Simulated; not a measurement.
All-electron atom: Am78+ in [Ne] 3s2 3p3 4p2 (not the ground configuration). All-electron calculation, scalar-relativistic Kohn-Sham, PBE, spin-polarised, spherical densities, point nucleus; open shells are filled with parallel spins first (spin-orbit coupling, left out, can overturn this in heavy ions). Program: a radial shooting solver on a logarithmic mesh with Libxc functionals.

Local quantities along the radius. ELF = 1/(1 + alpha^2) is the electron localisation function; alpha = (tau - tau_W)/tau_unif compares the Pauli kinetic energy density with that of the uniform gas (summed over spins). tau is taken from the large components.

```
   r/bohr * ELF (the largest magnitude, 1, reaches the edge; | marks zero)
 0.001198 |                                                      *
 0.001511 |                                                      *
 0.001905 |                                                      *
 0.002403 |                                                      *
  0.00303 |                                                      *
 0.003821 |                                                      *
 0.004858 |                                                      *
 0.006127 |                                                     *
 0.007726 |                                                   *
 0.009744 |                                              *
  0.01229 |                                  *
   0.0155 |                     *
  0.01954 |                 *
  0.02465 |                         *
  0.03108 |                                     *
  0.03951 |                                            *
  0.04983 |                                           *
  0.06284 |                             *
  0.07925 |           *
  0.09995 |                    *
    0.126 |                                       *
    0.159 |                           *
   0.2005 |       *
   0.2528 |                    *
   0.3214 |                                 *
   0.4053 |                 *
   0.5111 | *
   0.6446 *
```

On this mesh the ELF has minima near r = 0.020, 0.079, 0.20 bohr, which separate the shells, and maxima near 0.044 (0.83), 0.13 (0.74), 0.32 (0.62).

Cost: the calculation behind this took 0.17 s on one thread (processor not recorded).
